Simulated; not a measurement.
Species: No XVI. Configuration: [Hg] 5f7. Calculated with a radial shooting solver on a logarithmic mesh with Libxc functionals: Dirac Kohn-Sham, PBE, spin-unpolarised, spherical densities, point nucleus; open shells are shared between the two j in proportion to 2j + 1.

Unscreened Slater integrals over Kohn-Sham orbitals (hartree). Large and small components are both included.

F0(5f7/2,5f7/2): 1.0876
F2(5f7/2,5f7/2): 0.56495
F4(5f7/2,5f7/2): 0.38025
F6(5f7/2,5f7/2): 0.28390
F0(5f7/2,5f5/2): 1.0955
F2(5f7/2,5f5/2): 0.56854
F4(5f7/2,5f5/2): 0.38255
G2(5f7/2,5f5/2): 0.56729
G4(5f7/2,5f5/2): 0.38184
G6(5f7/2,5f5/2): 0.28507
F0(5f7/2,6s1/2): 0.93531
G3(5f7/2,6s1/2): 0.25146
F0(5f7/2,5d5/2): 1.1708
F2(5f7/2,5d5/2): 0.60097
F4(5f7/2,5d5/2): 0.40378
G1(5f7/2,5d5/2): 0.74419
G3(5f7/2,5d5/2): 0.47044
G5(5f7/2,5d5/2): 0.34011
F0(5f5/2,5f5/2): 1.1036
F2(5f5/2,5f5/2): 0.57252
F4(5f5/2,5f5/2): 0.38521
F0(5f5/2,6s1/2): 0.93954
G3(5f5/2,6s1/2): 0.24461
F0(5f5/2,5d5/2): 1.1811
F2(5f5/2,5d5/2): 0.60821
F4(5f5/2,5d5/2): 0.40937
G1(5f5/2,5d5/2): 0.75429
G3(5f5/2,5d5/2): 0.47735
G5(5f5/2,5d5/2): 0.34517
F0(6s1/2,6s1/2): 0.85268
F0(6s1/2,5d5/2): 0.97971
G2(6s1/2,5d5/2): 0.18478
F0(5d5/2,5d5/2): 1.2807
F2(5d5/2,5d5/2): 0.67944
F4(5d5/2,5d5/2): 0.46655

Run time: the calculation behind this needed 0.23 s of wall time on one thread (processor not recorded).
